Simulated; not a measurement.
`O[SiH2]CCl` + `OCB[SiH3]` → `OC[SiH2]CCl` + `OB[SiH3]`  (redistribution)

Calculated with an electronic-structure code (gas phase, PBE0-D4/def2-TZVP geometries, no zero-point term in ΔE). CBS: MP2 limit from def2 TZ/QZ plus the TZ coupled-cluster correction, frozen cores. DFT in def2-TZVPP. B3LYP here is the variant with VWN-RPA as its local correlation; programs differ in this. HSE06 is defined as in plane-wave codes. Each species was taken in one conformer, which may not be the lowest.

| level | ΔE (kcal/mol) | difference from CCSD(T)/CBS |
| --- | --- | --- |
| LDA (SPW92) | -9.3 | -3.3 |
| PBE-D4 | -8.9 | -2.9 |
| revPBE-D4 | -8.7 | -2.7 |
| BLYP-D4 | -8.4 | -2.4 |
| r2SCAN-D4 | -6.2 | -0.2 |
| B97M-V | -5.4 | 0.6 |
| B3LYP-D4 | -7.2 | -1.2 |
| r2SCAN0-D4 | -5.6 | 0.4 |
| HSE06-D4 | -7.4 | -1.4 |
| BHLYP-D4 | -5.4 | 0.6 |
| CAM-B3LYP-D4 | -6.6 | -0.6 |
| ωB97X-V | -6.5 | -0.5 |
| ωB97M-V | -6.6 | -0.6 |
| revPBE | -8.0 | -2.0 |
| BLYP | -7.6 | -1.6 |
| r2SCAN | -6.1 | -0.1 |
| PBE0 | -7.0 | -1.0 |
| B3LYP | -6.5 | -0.5 |
| r2SCANh | -5.8 | 0.2 |
| r2SCAN0 | -5.4 | 0.6 |
| HSE06 | -7.0 | -1.0 |
| BHLYP | -4.8 | 1.2 |
| CAM-B3LYP | -6.2 | -0.2 |
| LC-ωPBE | -6.4 | -0.4 |
| RPA@PBE/def2-TZVPP | -8.1 | -2.1 |
| HF/def2-SVP | -8.7 | -2.7 |
| MP2/def2-SVP | -14.3 | -8.3 |
| CCSD/def2-SVP | -13.9 | -7.9 |
| CCSD(T)/def2-SVP | -15.0 | -9.0 |
| HF/def2-TZVPP | -2.3 | 3.7 |
| MP2/def2-TZVPP | -6.4 | -0.4 |
| SCS-MP2/def2-TZVPP | -6.0 | 0.0 |
| CCSD/def2-TZVPP | -6.0 | 0.0 |
| CCSD(T)/def2-TZVPP | -6.9 | -0.9 |
| HF/def2-QZVPP | -2.1 | 3.9 |
| MP2/def2-QZVPP | -5.8 | 0.2 |
| SCS-MP2/def2-QZVPP | -5.5 | 0.5 |
| HF/CBS(def2) | -2.0 | 4.0 |
| MP2/CBS(def2) | -5.5 | 0.5 |
| CCSD/CBS(def2) | -5.1 | 0.9 |
| CCSD(T)/CBS | -6.0 | 0 |

Largest T1 diagnostic among the species: 0.014.

At CCSD(T), def2-SVP lies −9.0 kcal/mol from the extrapolated value and def2-TZVPP −0.9 kcal/mol. In def2-TZVPP, CCSD(T) changes the Hartree–Fock value by −4.6 kcal/mol (the triples alone add −1.0 kcal/mol) and MP2 changes it by −4.1 kcal/mol. From PBE to PBE0 (25 % exact exchange), in def2-TZVPP and without D4, ΔE moves by +1.5 kcal/mol.

CCSD(T)/CBS has its own doubt, a few kJ/mol and more with outer-core shells, so smaller differences from it don't rank the levels.

Wall-clock times of runs on species here (8 to 12 atoms): BLYP-D4/def2-TZVPP single point (4 runs), 1.5 to 3.4 s each; PBE-D4/def2-TZVPP single point (4 runs), 1.8 to 3.6 s each; CCSD(T)/def2-SVP single point (4 runs), 1.1 to 4.9 s each; r2SCAN-D4/def2-TZVPP single point (4 runs), 3.8 to 7 s each; MP2/def2-QZVPP single point (4 runs), 11 to 30 s each; CCSD(T)/def2-TZVPP single point (4 runs), 23 s to 8.7 min each. They ran on 2 to 4 threads of Arm Neoverse V1 (where recorded). Some hosts were shared with other jobs. The program was a development build.
